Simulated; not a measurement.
Molecule: sum formula CuO₂H₂ (charge 0, doublet). The spin state was set by rule; other spins were not relaxed. 
Structure (B3LYP-D3(BJ)/def2-TZVP minimum search):
```
Cu
O 1 1.7540
H 2 0.9642 1 116.65
O 1 1.7540 2 174.26 3 -180.00
H 4 0.9642 1 116.65 2 180.00
```
Charge 0, spin multiplicity 2.

Property: vertical electron affinity (to the singlet state of charge -1; a negative value means that the extra electron is unbound and the number depends on the basis; each state is the SCF solution reached for its spin; for the singlet the Hartree-Fock reference is unstable and T1 is 0.024; for the doublet the Hartree-Fock reference is unstable and T1 is 0.049), in eV. Correlated levels leave the core frozen unless marked. UHF or UKS for open shells. No spin-orbit coupling. The frozen core is the preceding noble-gas configuration, with the filled d and f shells of earlier blocks. Non-relativistic. Anions need diffuse functions: def2-D sets add few. 

| level | program | vertical electron affinity (eV) |
|---|---|---|
| PBE/def2-TZVPD | unnamed code | 2.18 |
| wB97X-V/def2-TZVPD | unnamed code | ? |
| wB97X/def2-TZVPD | unnamed code | 2.56 |
| B2PLYP/def2-TZVPD | unnamed code | 3.19 |
| CCSD/def2-SVPD | unnamed code | 2.28 |

**Question.** Some entries are withheld; supply them.

**Answer.** 
- wB97X-V/def2-TZVPD, vertical electron affinity (eV): 2.48
